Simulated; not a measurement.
Reactions of FH6PSi2 (`F[SiH]([SiH3])P`).

Calculated with an electronic-structure code (gas phase, PBE0-D4/def2-TZVP geometries, no zero-point term in ΔE). CBS: MP2 limit from def2 TZ/QZ plus the TZ coupled-cluster correction, frozen cores. This one scheme is used for every species. Functionals use def2-TZVPP. Elements past krypton have def2 core potentials. For Cd, Sc outer-core shells are correlated without core-valence functions, which leaves a few kJ/mol of doubt a bond. Scalar relativity is left out up to krypton. Each species was taken in one conformer, which may not be the lowest.

```json
{"reaction": "`F[SiH]([SiH3])P` + `[OH][Cd][F]` → `[F][Cd][O][SiH3]` + `F[SiH2]P`", "B2PLYP (kJ/mol)": "-111", "CCSD(T)/CBS(def2) (kJ/mol)": "-105"}
{"reaction": "`F[SiH]([SiH3])P` + `BNC` → `BN(C)[SiH3]` + `F[SiH2]P`", "B2PLYP (kJ/mol)": "-37", "CCSD(T)/CBS(def2) (kJ/mol)": "-37"}
{"reaction": "`F[SiH]([SiH3])P` + `N=CF` → `F/C=N/P` + `F[SiH2][SiH3]`", "B2PLYP (kJ/mol)": "48", "CCSD(T)/CBS(def2) (kJ/mol)": "55"}
{"reaction": "`F[SiH]([SiH3])P` + `[OH][AlH2]` → `[AlH2][O]P` + `F[SiH2][SiH3]`", "B2PLYP (kJ/mol)": "29", "CCSD(T)/CBS(def2) (kJ/mol)": "37"}
{"reaction": "`F[SiH]([SiH3])P` + CH₄ → `C[SiH](F)[SiH3]` + PH₃", "B2PLYP (kJ/mol)": "21", "CCSD(T)/CBS(def2) (kJ/mol)": "23"}
{"reaction": "`F[SiH]([SiH3])P` + `N=C(O)O` → `OC(O)=NP` + `F[SiH2][SiH3]`", "B2PLYP (kJ/mol)": "34", "CCSD(T)/CBS(def2) (kJ/mol)": "39"}
{"reaction": "`F[SiH]([SiH3])P` + `OC(O)=S` → `OC(=S)O[SiH3]` + `F[SiH2]P`", "B2PLYP (kJ/mol)": "-99", "CCSD(T)/CBS(def2) (kJ/mol)": "-97"}
{"reaction": "`F[SiH]([SiH3])P` + `N=C=O` → `O=C=NP` + `F[SiH2][SiH3]`", "B2PLYP (kJ/mol)": "29", "CCSD(T)/CBS(def2) (kJ/mol)": "38"}
{"reaction": "`F[SiH]([SiH3])P` + `[OH][Sc]([OH])[OH]` → `[OH][Sc]([OH])[O][SiH3]` + `F[SiH2]P`", "B2PLYP (kJ/mol)": "-121", "CCSD(T)/CBS(def2) (kJ/mol)": "-117"}
{"reaction": "`F[SiH]([SiH3])P` + `CN[SiH2]Cl` → `CN([SiH3])[SiH2]Cl` + `F[SiH2]P`", "B2PLYP (kJ/mol)": "-52", "CCSD(T)/CBS(def2) (kJ/mol)": "-53"}
```

Largest T1 diagnostic: 0.018, for `N=C=O`.

Wall times of runs on species here (4 to 13 atoms): PBE0-D4/def2-TZVPP single point (24 runs), 0.25 to 4.9 s each; PBE0-D4/def2-TZVP relaxation (24 runs), 0.85 to 52 s each; CCSD(T)/def2-TZVPP single point (24 runs), 0.55 s to 11 min each; PBE0-D4/def2-TZVP vibrational analysis (23 runs), 1.7 s to 3.8 min each. They ran on 2 to 4 threads of various AMD EPYC, Arm Neoverse and Intel Xeon processors (where recorded). Some hosts were shared, and the program was a development build.
